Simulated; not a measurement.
Co IV, 24 electrons, occupied as [Ne] 3s2 3p5.5 3d6.5 (fractional occupations, a model configuration). Calculated with a radial shooting solver on a logarithmic mesh with Libxc functionals: scalar-relativistic Kohn-Sham, r2SCAN, spin-polarised, spherical densities, finite nucleus; open shells are filled with parallel spins first; meta-GGA in the generalised Kohn-Sham scheme; Fermi nuclear charge, rms radius 3.7875 fm.

Unscreened Slater integrals over Kohn-Sham orbitals (cm^-1). They are taken over the spin-up orbitals. Empty in this configuration: 4s.

\begin{tabular}{lr}
integral & value \\ \hline
F0(3d,3d) & 219920 \\
F2(3d,3d) & 103370 \\
F4(3d,3d) & 64638 \\
F0(3d,3p) & 232080 \\
F2(3d,3p) & 110960 \\
G1(3d,3p) & 137060 \\
G3(3d,3p) & 83642 \\
F0(3d,3s) & 236800 \\
G2(3d,3s) & 104670 \\
F0(3d,4s) & 114150 \\
G2(3d,4s) & 13446 \\
F0(3p,3p) & 247370 \\
F2(3p,3p) & 124180 \\
F0(3p,3s) & 252540 \\
G1(3p,3s) & 167650 \\
F0(3p,4s) & 116070 \\
G1(3p,4s) & 8612.4 \\
F0(3s,3s) & 258200 \\
F0(3s,4s) & 116610 \\
G0(3s,4s) & 6235.7 \\
F0(4s,4s) & 91299 \\
\end{tabular}

Derived for the open shells (J is the average intra-shell exchange parameter used in DFT+U). 3p: J = F2/5 = 24840 cm^-1. 3d: Racah B = F2/49 - 5 F4/441 = 1377 cm^-1, C = 35 F4/441 = 5130 cm^-1, C/B = 3.73, F4/F2 = 0.625, J = (F2 + F4)/14 = 12000 cm^-1.

Run time: the calculation behind this took 0.2 s of wall time on one thread (processor not recorded).
